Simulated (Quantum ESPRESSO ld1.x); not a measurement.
The run below uses ld1.x (Quantum ESPRESSO 7.5).

```
 &input
    zed=94.0,
    iswitch=1,
    rel=2,
    dft='PZ',
    config='[Rn] 5f4',
    rel_dist='average',
    verbosity='high',
    lsmall=.true.,
    prefix='ld1',
    max_out_wfc=37,
    file_charge='ld1.rho',
 /
```

Output (excerpt):

```
     Program LD1 v.7.5 starts

     --------------------------- All-electron run ----------------------------

     dirac relativistic calculation

     atomic number is 94.00
     dft =PZ   lsd =0 sic =0 latt =0  beta=0.20 tr2=1.0E-14
     Exchange-correlation= PZ
                           (   1   1   0   0   0   0   0)
     mesh =2145 r(mesh) = 100.35413 a.u. xmin = -8.00 dx = 0.00800
     1 Ry =  13.60569312 eV, c = 137.03599908

     n l j   nl                  e(Ry)          e(Ha)          e(eV)
     Spin orbit split results
     1 0 0.5 1S 1( 2.00)   -8971.043586618   -4485.521793309-122057.2660325
     2 0 0.5 2S 1( 2.00)   -1691.758383623    -845.879191812 -23017.5454058
     2 1 0.5 2P 1( 2.00)   -1632.445293982    -816.222646991 -22210.5497100
     2 1 1.5 2P 1( 4.00)   -1319.301157361    -659.650578681 -17950.0066839
     3 0 0.5 3S 1( 2.00)    -432.319428955    -216.159714477  -5882.0054815
     3 1 0.5 3P 1( 2.00)    -405.393718284    -202.696859142  -5515.6625250
     3 1 1.5 3P 1( 4.00)    -332.834100341    -166.417050170  -4528.4386301
     4 0 0.5 4S 1( 2.00)    -113.798270755     -56.899135377  -1548.3043498
     4 1 0.5 4P 1( 2.00)    -101.610336745     -50.805168373  -1382.4790599
     4 1 1.5 4P 1( 4.00)     -82.464047976     -41.232023988  -1121.9805304
     3 2 1.5 3D 1( 4.00)    -290.593801499    -145.296900750  -3953.7300866
     3 2 2.5 3D 1( 6.00)    -276.052185279    -138.026092640  -3755.8813188
     5 0 0.5 5S 1( 2.00)     -27.944194675     -13.972097337   -380.2001373
     5 1 0.5 5P 1( 2.00)     -23.124246655     -11.562123327   -314.6214037
     5 1 1.5 5P 1( 4.00)     -18.428299147      -9.214149574   -250.7297830
     4 2 1.5 4D 1( 4.00)     -63.177132716     -31.588566358   -859.5686801
     4 2 2.5 4D 1( 6.00)     -59.682331809     -29.841165904   -812.0194915
     6 0 0.5 6S 1( 2.00)      -6.582385943      -3.291192971    -89.5579232
     5 2 1.5 5D 1( 4.00)     -11.382472606      -5.691236303   -154.8664293
     5 2 2.5 5D 1( 6.00)     -10.679678015      -5.339839008   -145.3044217
     4 3 2.5 4F 1( 6.00)     -34.284177541     -17.142088770   -466.4599986
     4 3 3.5 4F 1( 8.00)     -33.355948832     -16.677974416   -453.8308036
     6 1 0.5 6P 1( 2.00)      -5.119996622      -2.559998311    -69.6611028
     6 1 1.5 6P 1( 4.00)      -4.272275359      -2.136137679    -58.1272675
     5 3 2.5 5F 1( 1.71)      -3.216683517      -1.608341759    -43.7652088
     5 3 3.5 5F 1( 2.29)      -3.125223994      -1.562611997    -42.5208386
     Averaged results
     1 0     1S 1( 2.00)   -8971.043586618   -4485.521793309-122057.2660325
     2 0     2S 1( 2.00)   -1691.758383623    -845.879191812 -23017.5454058
     2 1     2P 1( 6.00)   -1423.682536235    -711.841268117 -19370.1876926
     3 0     3S 1( 2.00)    -432.319428955    -216.159714477  -5882.0054815
     3 1     3P 1( 6.00)    -357.020639655    -178.510319828  -4857.5132617
     4 0     4S 1( 2.00)    -113.798270755     -56.899135377  -1548.3043498
     4 1     4P 1( 6.00)     -88.846144232     -44.423072116  -1208.8133736
     3 2     3D 1(10.00)    -281.868831767    -140.934415884  -3835.0208260
     5 0     5S 1( 2.00)     -27.944194675     -13.972097337   -380.2001373
     5 1     5P 1( 6.00)     -19.993614983      -9.996807492   -272.0269899
     4 2     4D 1(10.00)     -61.080252172     -30.540126086   -831.0391669
     6 0     6S 1( 2.00)      -6.582385943      -3.291192971    -89.5579232
     5 2     5D 1(10.00)     -10.960795851      -5.480397926   -149.1292247
     4 3     4F 1(14.00)     -33.753761136     -16.876880568   -459.2433158
     6 1     6P 1( 6.00)      -4.554849113      -2.277424557    -61.9718793
     5 3     5F 1( 4.00)      -3.164420933      -1.582210466    -43.0541401

     final scf error:  4.0E-15 reached in  33 iterations

     Etot =  -59348.946235 Ry,  -29674.473117 Ha, -807483.549645 eV

     Ekin =   73732.967509 Ry,   36866.483755 Ha, 1003188.128980 eV
     Encl = -153907.412674 Ry,  -76953.706337 Ha,-2094017.026198 eV
     Eh   =   21789.665073 Ry,   10894.832536 Ha,  296463.496233 eV
     Exc  =    -964.166143 Ry,    -482.083071 Ha,  -13118.148660 eV

     normalization and overlap integrals

     s(1S/1S) =  1.000000  <r> =   0.0132  <r2> =    0.0002  r(max) =   0.0078
     LC norm =  0.86577660 + SC norm =  0.13422340 =  1.00000000
     s(2S/2S) =  1.000000  <r> =   0.0547  <r2> =    0.0036  r(max) =   0.0467
     LC norm =  0.96824408 + SC norm =  0.03175592 =  1.00000000
     s(2P/2P) =  1.000000  <r> =   0.0441  <r2> =    0.0025  r(max) =   0.0339
     LC norm =  0.96812092 + SC norm =  0.03187908 =  1.00000000
     s(2P/2P) =  1.000000  <r> =   0.0546  <r2> =    0.0036  r(max) =   0.0425
     LC norm =  0.97330100 + SC norm =  0.02669900 =  1.00000000
     s(3S/3S) =  1.000000  <r> =   0.1425  <r2> =    0.0234  r(max) =   0.1322
     LC norm =  0.98907173 + SC norm =  0.01092827 =  1.00000000
     s(3P/3P) =  1.000000  <r> =   0.1337  <r2> =    0.0210  r(max) =   0.1230
     LC norm =  0.98911648 + SC norm =  0.01088352 =  1.00000000
     s(3P/3P) =  1.000000  <r> =   0.1526  <r2> =    0.0271  r(max) =   0.1410
     LC norm =  0.99064584 + SC norm =  0.00935416 =  1.00000000
     s(4S/4S) =  1.000000  <r> =   0.3091  <r2> =    0.1080  r(max) =   0.2943
     LC norm =  0.99599775 + SC norm =  0.00400225 =  1.00000000
     s(4P/4P) =  1.000000  <r> =   0.3070  <r2> =    0.1075  r(max) =   0.2919
     LC norm =  0.99609994 + SC norm =  0.00390006 =  1.00000000
     s(4P/4P) =  1.000000  <r> =   0.3443  <r2> =    0.1346  r(max) =   0.3265
     LC norm =  0.99669454 + SC norm =  0.00330546 =  1.00000000
     s(3D/3D) =  1.000000  <r> =   0.1314  <r2> =    0.0203  r(max) =   0.1083
     LC norm =  0.99074680 + SC norm =  0.00925320 =  1.00000000
     s(3D/3D) =  1.000000  <r> =   0.1369  <r2> =    0.0219  r(max) =   0.1127
     LC norm =  0.99112313 + SC norm =  0.00887687 =  1.00000000
     s(5S/5S) =  1.000000  <r> =   0.6388  <r2> =    0.4564  r(max) =   0.6094
     LC norm =  0.99867702 + SC norm =  0.00132298 =  1.00000000
     s(5P/5P) =  1.000000  <r> =   0.6626  <r2> =    0.4933  r(max) =   0.6242
     LC norm =  0.99877457 + SC norm =  0.00122543 =  1.00000000
     s(5P/5P) =  1.000000  <r> =   0.7420  <r2> =    0.6180  r(max) =   0.6982
     LC norm =  0.99898318 + SC norm =  0.00101682 =  1.00000000
     s(4D/4D) =  1.000000  <r> =   0.3399  <r2> =    0.1332  r(max) =   0.3137
     LC norm =  0.99690220 + SC norm =  0.00309780 =  1.00000000
     s(4D/4D) =  1.000000  <r> =   0.3510  <r2> =    0.1417  r(max) =   0.3239
     LC norm =  0.99704374 + SC norm =  0.00295626 =  1.00000000
     s(6S/6S) =  1.000000  <r> =   1.3799  <r2> =    2.1214  r(max) =   1.2824
     LC norm =  0.99966151 + SC norm =  0.00033849 =  1.00000000
     s(5D/5D) =  1.000000  <r> =   0.8236  <r2> =    0.7699  r(max) =   0.7503
     LC norm =  0.99917989 + SC norm =  0.00082011 =  1.00000000
     s(5D/5D) =  1.000000  <r> =   0.8511  <r2> =    0.8221  r(max) =   0.7747
     LC norm =  0.99922553 + SC norm =  0.00077447 =  1.00000000
     s(4F/4F) =  1.000000  <r> =   0.3379  <r2> =    0.1335  r(max) =   0.2738
     LC norm =  0.99738324 + SC norm =  0.00261676 =  1.00000000
     s(4F/4F) =  1.000000  <r> =   0.3433  <r2> =    0.1376  r(max) =   0.2782
     LC norm =  0.99744098 + SC norm =  0.00255902 =  1.00000000
     s(6P/6P) =  1.000000  <r> =   1.5184  <r2> =    2.5775  r(max) =   1.3781
     LC norm =  0.99972114 + SC norm =  0.00027886 =  1.00000000
     s(6P/6P) =  1.000000  <r> =   1.7200  <r2> =    3.3022  r(max) =   1.5663
     LC norm =  0.99978069 + SC norm =  0.00021931 =  1.00000000
     s(5F/5F) =  1.000000  <r> =   1.2167  <r2> =    1.7609  r(max) =   0.9615
     LC norm =  0.99960401 + SC norm =  0.00039599 =  1.00000000
     s(5F/5F) =  1.000000  <r> =   1.2426  <r2> =    1.8376  r(max) =   0.9770
     LC norm =  0.99961902 + SC norm =  0.00038098 =  1.00000000

     LC charge = 89.21009202 + SC charge =  0.78990798 = 90.00000000

     ------------------------ End of All-electron run ------------------------
```

Run on one thread of a shared host, so times are rough (Intel(R) Xeon(R) Processor @ 2.60GHz): 0.88 s of CPU time, 0.94 s wall, 33 iterations on 2145 mesh points.
